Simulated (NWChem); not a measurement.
```json
[
 {"": "A", "SMILES": "C#C/C=C(/F)C#N", "formula": "C5H2FN", "geometry optimised at": "PBE-D3(BJ)/def2-SVP"},
 {"": "B", "SMILES": "[NH]=[Ti]([OH])[F]", "formula": "TiNH2OF", "geometry optimised at": "PBE-D3(BJ)/def2-SVP"},
 {"": "C", "SMILES": "[OH][Ga]([F])[Cl]", "formula": "GaHOClF", "geometry optimised at": "PBE0/def2-SVP"},
 {"": "D", "SMILES": "[F][AlH][SiH3]", "formula": "AlSiH4F", "geometry optimised at": "PBE0/def2-SVP"}
]
```

Q: Rank by dipole moment, lowest first, as NWChem gives it at LC-wPBE (HJS exchange hole, range parameter 0.4 per bohr)/6-31G*. Flexible species stand in one conformer each, which need not be the lowest.

A: D (1.16 D), C (1.68 D), B (2.40 D), A (3.13 D)
